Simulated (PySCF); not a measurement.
## A series of related compounds

GIAO PBE0/pcSseg-1 with x2c-TZVPall-2c (s decontracted) on the heavy atoms, X2C, PBE0-D3(BJ)/def2-SVP geometries, gas phase, PySCF. M is the heaviest atom of each compound, L the lightest kind of atom bonded to it; the spin change is spin–orbit less spin-free X2C; one conformer each, equivalent atoms averaged; a dash stands where the basis or a missing run makes a value unusable.

Known, with spin–orbit coupling:
```csv
compound,M,"σ(M), ppm","δ(M), ppm (reference)",L,"σ(L), ppm","spin change at L, ppm","size of Vzz(M), au"
(F)3Zr-O-SiH3,Zr,2179,290 (ZrCp2Cl2),O,84.2,-5.4,0.16
```

Q: Fill in the table for: (Me)3Zr-O-SiH3; (OH)3Zr-NH-SiH3; (OH)3Zr-O-SiH3; (OH)3Zr-S-SiH3.

A: 
```tsv
compound	M	σ(M), ppm	δ(M), ppm (reference)	L	σ(L), ppm	spin change at L, ppm	size of Vzz(M), au
(Me)3Zr-O-SiH3	Zr	128	2346 (ZrCp2Cl2)	C	136.1	-9.4	0.13
(OH)3Zr-NH-SiH3	Zr	2131	338 (ZrCp2Cl2)	N	145.2	-6.4	0.25
(OH)3Zr-O-SiH3	Zr	2348	121 (ZrCp2Cl2)	O	147.4	-7.4	0.05
(OH)3Zr-S-SiH3	Zr	2042	427 (ZrCp2Cl2)	O	118.3	-7.7	0.66
```

Time and hardware: 10 timed runs behind this (inputs of 9 to 18 atoms) needed 48 s to 4.1 min of wall time each (median 2.2 min), on one thread of various AMD EPYC, Arm Neoverse and Intel Xeon processors. The hosts were shared, so the times are rough.
